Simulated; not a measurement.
`C=N[CH2][GeH3]` → `C=NC` + `[GeH2]`  (germylene formation by 1,1-elimination)

Computed with an electronic-structure code on PBE0-D4/def2-TZVP structures; ΔE is electronic, products minus reactants. CCSD(T)/CBS is the MP2 limit (def2-TZVPP, def2-QZVPP) plus CCSD(T) − MP2 in def2-TZVPP, frozen cores. DFT in def2-TZVPP. B3LYP here is the variant with VWN-RPA as its local correlation; programs differ in this. For Ge outer-core shells are correlated without core-valence functions, which leaves a few kJ/mol of doubt a bond. Scalar relativity is left out up to krypton. Each species was taken in one conformer, which may not be the lowest.

`C=N[CH2][GeH3]`:

Z-matrix (Å, degrees):
```
C
N 1 1.432
Ge 1 1.975 2 109.2
H 1 1.093 2 109.3 3 -116.1
H 1 1.101 2 113.8 3 122.1
C 2 1.260 1 118.6 3 -110.4
H 3 1.535 1 110.1 2 -58.2
H 3 1.538 1 108.8 2 62.1
H 3 1.540 1 109.1 2 -178.6
H 6 1.089 2 119.3 1 178.5
H 6 1.099 2 123.2 1 -1.6
```

`C=NC`:

```xyz
8

C     0.283    1.233    0.296
N     0.001    0.105    0.773
C    -0.228   -0.978   -0.146
H     0.362    1.428   -0.783
H     0.462    2.070    0.971
H    -0.134   -0.689   -1.203
H     0.481   -1.783    0.068
H    -1.227   -1.387    0.025
```

`[GeH2]`:

Cartesian coordinates in Å:
```
Ge -0.510 0.430 -0.338
H 0.968 0.665 0.212
H -0.458 -1.095 0.126
```

```tsv
level	ΔE (kJ/mol)	difference from CCSD(T)/CBS
r2SCAN-D4	164.2	10.7
PBE0-D4	157.8	4.3
B3LYP-D4	134.9	-18.6
ωB97X-V	155.8	2.3
ωB97M-V	142.3	-11.2
B2PLYP	141.5	-12.0
r2SCAN	162.0	8.5
B3LYP	121.7	-31.8
HF/def2-TZVPP	116.9	-36.6
MP2/def2-TZVPP	175.3	21.8
CCSD/def2-TZVPP	151.0	-2.5
CCSD(T)/def2-TZVPP	157.2	3.7
HF/def2-QZVPP	115.7	-37.8
MP2/def2-QZVPP	172.7	19.2
HF/CBS(def2)	115.5	-38.0
CCSD/CBS(def2)	147.3	-6.2
CCSD(T)/CBS	153.5	0
```

Largest T1 diagnostic among the species: 0.012.

In def2-TZVPP, CCSD(T) changes the Hartree–Fock value by +40.3 kJ/mol (the triples alone add +6.2 kJ/mol) and MP2 changes it by +58.3 kJ/mol. The D4 term adds +13.2 kJ/mol with B3LYP and +7.2 kJ/mol with PBE0; it sums over pairs of atoms, weighted by their polarisabilities, and B3LYP, whose exchange is more repulsive, gets the larger term.

CCSD(T)/CBS has its own doubt, a few kJ/mol and more with outer-core shells, so smaller differences from it don't rank the levels.

Wall-clock times of runs on species here (3 to 11 atoms): PBE0-D4/def2-TZVPP single point (3 runs), 0.55 to 2.9 s each on 2 to 4 threads; r2SCAN-D4/def2-TZVPP single point (3 runs), 1.2 to 4.8 s each on 2 to 4 threads; wB97X-V/def2-TZVPP single point (3 runs), 1.4 to 7.5 s each on 2 to 4 threads; wB97M-V/def2-TZVPP single point (3 runs), 2 to 11 s each on 2 to 4 threads; PBE0-D4/def2-TZVP relaxation (3 runs), 2.7 to 32 s each on 2 to 4 threads; PBE0-D4/def2-TZVP vibrational analysis (2 runs), 3 to 58 s each on 2 threads. The processor was Arm Neoverse V1 (where recorded). Some hosts were shared with other jobs. The program was a development build.
